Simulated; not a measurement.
Task: Species: the dubnium ion Db2+. Configuration: [Rn] 5f14 6d2 7p1 (not the ground configuration). All-electron calculation, non-relativistic Kohn-Sham, PBE, spin-polarised, spherical densities, point nucleus; open shells are filled with parallel spins first (spin-orbit coupling, left out, can overturn this in heavy ions); relativity is left out, which matters for an element this heavy. Program: a radial shooting solver on a logarithmic mesh with Libxc functionals. Some entries of the table are withheld. Estimate them.

orbital,occ.,eigenvalue (eV),<1/r> (bohr^-1),<r^2> (bohr^2)
1s up,1,-132205.1,104.4,0.0002765
1s down,1,-132205.1,104.4,0.0002765
2s up,1,-23565.13,24.91,0.004203
2s down,1,-23565.07,24.91,0.004203
2p up,3,-22901.68,24.96,0.003075
2p down,3,-22901.63,24.96,0.003075
3s up,1,-6212.520,9.925,0.02482
3s down,1,-6212.501,9.925,0.02482
3p up,3,-5878.170,9.898,0.02249
3p down,3,-5878.152,9.898,0.02249
3d up,5,-5253.253,9.866,0.01681
3d down,5,-5253.219,9.866,0.01681
4s up,1,-1690.139,4.616,0.1065
4s down,1,-1690.104,4.616,0.1065
4p up,3,-1528.455,4.548,0.1054
4p down,3,-1528.416,4.548,0.1054
4d up,5,-1225.038,4.417,0.1013
4d down,5,-1224.991,4.417,0.1013
4f up,7,-798.9061,4.225,0.08842
4f down,7,-798.8626,4.225,0.08842
5s up,1,-394.6946,2.230,0.4202
5s down,1,-394.6122,2.230,0.4202
5p up,3,-326.6962,2.144,0.4478
5p down,3,-326.6154,2.144,0.4478
5d up,5,-204.6307,1.953,0.5234
5d down,5,-204.5408,1.954,0.5230
6s up,1,-70.8545,0.9461,2.071
6s down,1,-69.8322,0.9523,2.048
5f up,7,-55.0935,1.539,0.8471
5f down,7,-54.8566,1.544,0.8386
6p up,3,-51.0936,0.8481,2.550
6p down,3,-49.8641,0.8549,2.518
6d up,2,-22.3127,(1),4.825
6d down,0,-20.6982,(2),4.755
7s up,0,(3),0.3817,11.85
7p up,1,-13.3700,0.3271,(4)
7d up,0,-7.5842,0.2356,32.32
6f up,0,-5.9015,0.2294,30.64

Result: 
(1) 6d up <1/r> (bohr^-1): 0.6149
(2) 6d down <1/r> (bohr^-1): 0.6204
(3) 7s up eigenvalue (eV): -17.7029
(4) 7p up <r^2> (bohr^2): 16.07

Run time: the run behind this needed 0.26 s of wall time on one thread (processor not recorded).
